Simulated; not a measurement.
Values are calculated unless marked as measured or tabulated.
All-electron atom: Cs4+ in [Kr] 4d10 5s1 5p3 6s1 (not the ground configuration). Level of theory: Dirac Kohn-Sham, HCTH/407, spin-unpolarised, spherical densities, finite nucleus; open shells fill j = l - 1/2 first; Fermi nuclear charge, rms radius 4.8041 fm (a radial shooting solver on a logarithmic mesh with Libxc functionals).

X-ray form factor f0, the Fourier transform of the density (f0(0) = 51):

| sin(theta)/lambda (1/angstrom) | f0 (electrons) |
|---|---|
| 0.05 | 50.286 |
| 0.1 | 48.425 |
| 0.15 | 45.984 |
| 0.2 | 43.379 |
| 0.25 | 40.775 |
| 0.3 | 38.233 |
| 0.4 | 33.511 |
| 0.5 | 29.447 |
| 0.6 | 26.056 |
| 0.8 | 21.074 |
| 1 | 17.918 |
| 1.25 | 15.192 |
| 1.5 | 12.850 |
| 2 | 8.897 |

Run time: the run behind this took 0.22 s (wall time) on one thread of Arm Neoverse N1. The host was shared with other jobs.
